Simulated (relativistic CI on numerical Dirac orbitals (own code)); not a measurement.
## Energy levels of Rf33+

Calculated at this level of theory: Dirac-Coulomb-Breit CI, KLI orbitals optimised for each configuration, model QED, unscaled Slater integrals (own radial code, finite nucleus).

CI space (outside the closed core [Kr] 4d10 4f14): 5s²5p⁶5d³, 5s²5p⁶5d²5f, 5s²5p⁵5d⁴, 5s²5p⁶5d²5g, 5s²5p⁶5d²6s, 5s5p⁶5d⁴, 5s²5p⁶5d5f6s, 5s²5p⁶5d²6p, 5s5p⁶5d³5f, 5s²5p⁶5d6s6p, 5s²5p⁶5d5f², 5s²5p⁶5f³, 5s²5p⁶5f²5g, 5s²5p⁶5f²6s, 5s²5p⁶5f²6p, 5s²5p⁶5d5g², 5s²5p⁶5f5g², 5s²5p⁶5g³, 5s²5p⁶5g²6s, 5s²5p⁶5g²6p, 5s²5p⁶5d6s², 5s²5p⁶5f6s², 5s²5p⁶5g6s², 5s²5p⁶6s²6p, 5p⁶5d⁵, 5p⁵5d⁶, 5s²5p⁶5d5f6p, 5s²5p⁶5f5g6p, 5s²5p⁶5f6s6p, 5s²5p⁶5f6p². Double excitations out of closed p, d and f shells are left out; levels of such configurations are missing from the list, as are those of other unlisted configurations, and high levels can miss mixing partners. These lack a partner that the ground configuration has and come out too high: 5s5p⁶5d³5f.

The lowest level is 5s²5p⁶5d³ ⁴F3/2, with 42 % of that term; Hund's rules for 5s²5p⁶5d³ give ⁴F with J = 3/2, in agreement.

| No. | Configuration | Term | J | E (cm⁻¹) | % | Landé g | jj configuration (%) |
| --- | --- | --- | --- | --- | --- | --- | --- |
| 1 | 5s²5p⁶5d³ | ⁴F | 3/2 | 0 | 42 | 0.740 | 5d3/2^3 (99) |
| 2 | 5s²5p⁶5d³ | ⁴F | 5/2 | 181825 | 80 | 1.062 | 5d3/2^2 5d5/2 (99) |
| 3 | 5s²5p⁶5d³ | ⁴P | 3/2 | 194235 | 38 | 1.170 | 5d3/2^2 5d5/2 (99) |
| 4 | 5s²5p⁶5d³ | ⁴P | 1/2 | 206901 | 57 | 1.804 | 5d3/2^2 5d5/2 (100) |
| 5 | 5s²5p⁶5d³ | ²G | 7/2 | 208006 | 50 | 1.041 | 5d3/2^2 5d5/2 (98) |
| 6 | 5s²5p⁶5d³ | ²H | 9/2 | 209172 | 47 | 1.037 | 5d3/2^2 5d5/2 (99) |
| 7 | 5s²5p⁶5d³ | ²D | 5/2 | 261410 | 47 | 1.231 | 5d3/2^2 5d5/2 (97) |
| 8 | 5s²5p⁶5d³ | ⁴F | 7/2 | 384693 | 69 | 1.132 | 5d3/2 5d5/2^2 (99) |
| 9 | 5s²5p⁶5d³ | ⁴F | 9/2 | 397996 | 49 | 1.136 | 5d3/2 5d5/2^2 (99) |
| 10 | 5s²5p⁶5d³ | ⁴P | 3/2 | 404708 | 40 | 1.109 | 5d3/2 5d5/2^2 (99) |
| 11 | 5s²5p⁶5d³ | ²P | 1/2 | 411722 | 57 | 1.526 | 5d3/2 5d5/2^2 (100) |
| 12 | 5s²5p⁶5d³ | ⁴P | 5/2 | 414391 | 44 | 1.316 | 5d3/2 5d5/2^2 (97) |
| 13 | 5s²5p⁶5d³ | ²H | 11/2 | 422091 | 100 | 1.088 | 5d3/2 5d5/2^2 (100) |
| 14 | 5s²5p⁶5d³ | ²D | 5/2 | 436920 | 44 | 1.089 | 5d3/2 5d5/2^2 (98) |
| 15 | 5s²5p⁶5d³ | ²F | 7/2 | 438885 | 77 | 1.087 | 5d3/2 5d5/2^2 (99) |
| 16 | 5s²5p⁶5d³ | ²D | 3/2 | 482319 | 81 | 0.875 | 5d3/2 5d5/2^2 (98) |
| 17 | 5s²5p⁶5d³ | ²G | 9/2 | 599360 | 49 | 1.171 | 5d5/2^3 (99) |
| 18 | 5s²5p⁶5d³ | ²P | 3/2 | 626872 | 43 | 1.155 | 5d5/2^3 (98) |
| 19 | 5s²5p⁶5d³ | ²D | 5/2 | 650353 | 58 | 1.173 | 5d5/2^3 (98) |
| 20 | 5s²5p⁵5d⁴ | ⁴P° | 3/2 | 1117598 | 21 | 1.443 | 5p3/2^3 5d3/2^4 (95) |
| 21 | 5s²5p⁵5d⁴ | ⁶D° | 5/2 | 1276532 | 27 | 1.496 | 5p3/2^3 5d3/2^3 5d5/2 (95) |
| 22 | 5s²5p⁵5d⁴ | ⁴P° | 1/2 | 1300750 | 28 | 1.762 | 5p3/2^3 5d3/2^3 5d5/2 (97) |
| 23 | 5s²5p⁵5d⁴ | ⁴D° | 7/2 | 1302236 | 23 | 1.284 | 5p3/2^3 5d3/2^3 5d5/2 (93) |
| 24 | 5s²5p⁵5d⁴ | ⁴F° | 9/2 | 1304885 | 29 | 1.216 | 5p3/2^3 5d3/2^3 5d5/2 (95) |
| 25 | 5s²5p⁵5d⁴ | ²D° | 3/2 | 1305995 | 26 | 1.289 | 5p3/2^3 5d3/2^3 5d5/2 (96) |
| 26 | 5s²5p⁵5d⁴ | ⁴G° | 11/2 | 1322283 | 32 | 1.159 | 5p3/2^3 5d3/2^3 5d5/2 (97) |
| 27 | 5s²5p⁵5d⁴ | ²G° | 7/2 | 1324543 | 23 | 1.079 | 5p3/2^3 5d3/2^3 5d5/2 (95) |
| 28 | 5s²5p⁵5d⁴ | ⁴F° | 5/2 | 1338326 | 24 | 1.050 | 5p3/2^3 5d3/2^3 5d5/2 (95) |
| 29 | 5s²5p⁵5d⁴ | ⁴D° | 3/2 | 1345654 | 23 | 1.423 | 5p3/2^3 5d3/2^3 5d5/2 (91) |
| 30 | 5s²5p⁵5d⁴ | ⁴D° | 5/2 | 1356505 | 25 | 1.254 | 5p3/2^3 5d3/2^3 5d5/2 (93) |
| 31 | 5s²5p⁵5d⁴ | ²G° | 9/2 | 1367986 | 30 | 1.131 | 5p3/2^3 5d3/2^3 5d5/2 (95) |
| 32 | 5s²5p⁵5d⁴ | ⁴F° | 7/2 | 1374080 | 25 | 1.147 | 5p3/2^3 5d3/2^3 5d5/2 (94) |
| 33 | 5s²5p⁵5d⁴ | ⁴G° | 5/2 | 1394581 | 32 | 0.826 | 5p3/2^3 5d3/2^3 5d5/2 (75) |
| 34 | 5s²5p⁵5d⁴ | ⁴D° | 1/2 | 1424546 | 33 | 0.751 | 5p3/2^3 5d3/2^3 5d5/2 (83) |
| 35 | 5s²5p⁵5d⁴ | ²D° | 3/2 | 1425104 | 32 | 0.820 | 5p3/2^3 5d3/2^3 5d5/2 (72) |
| 36 | 5s²5p⁵5d⁴ | ⁶D° | 7/2 | 1467572 | 31 | 1.361 | 5p3/2^3 5d3/2^2 5d5/2^2 (91) |
| 37 | 5s²5p⁵5d⁴ | ⁶D° | 9/2 | 1470702 | 31 | 1.264 | 5p3/2^3 5d3/2^2 5d5/2^2 (93) |
| 38 | 5s²5p⁵5d⁴ | ⁶D° | 3/2 | 1482062 | 22 | 1.468 | 5p3/2^3 5d3/2^2 5d5/2^2 (94) |
| 39 | 5s²5p⁵5d⁴ | ⁴P° | 1/2 | 1484824 | 31 | 1.498 | 5p3/2^3 5d3/2^2 5d5/2^2 (98) |
| 40 | 5s²5p⁵5d⁴ | ⁴G° | 11/2 | 1490020 | 31 | 1.202 | 5p3/2^3 5d3/2^2 5d5/2^2 (97) |
| 41 | 5s²5p⁵5d⁴ | ⁴F° | 5/2 | 1496430 | 24 | 1.316 | 5p3/2^3 5d3/2^2 5d5/2^2 (95) |
| 42 | 5s²5p⁵5d⁴ | ⁴D° | 7/2 | 1499834 | 30 | 1.143 | 5p3/2^3 5d3/2^2 5d5/2^2 (95) |
| 43 | 5s²5p⁵5d⁴ | ⁴H° | 13/2 | 1506125 | 46 | 1.156 | 5p3/2^3 5d3/2^2 5d5/2^2 (98) |
| 44 | 5s²5p⁵5d⁴ | ⁴D° | 5/2 | 1507165 | 38 | 1.294 | 5p3/2^3 5d3/2^2 5d5/2^2 (87) |
| 45 | 5s²5p⁵5d⁴ | ⁴F° | 7/2 | 1511747 | 28 | 1.187 | 5p3/2^3 5d3/2^2 5d5/2^2 (94) |

Energies count from the lowest computed level; ° marks odd parity. Filled j subshells are mostly left out of the jj labels.

The mean weight of the leading LS term, summed over parents, in these 45 levels is 40 %, and that of the leading jj configuration (from the same eigenvectors) 95 %, so jj coupling describes them better and the LS labels are nominal.

At this charge energies of transitions that change n are usually good to better than 1 %, and those within a shell (Δn = 0) to a few per cent. Terms inside the open d or f shell come out 10 to 20 % too wide with unscaled integrals.

LS names give the leading component of a level, which can be under half, so a name can repeat, a term be missing and a line seem to break the LS rules.

Time and hardware: the run behind this took 2.6 s of wall time on one thread of Arm Neoverse V2. The host was shared, so the time is rough.
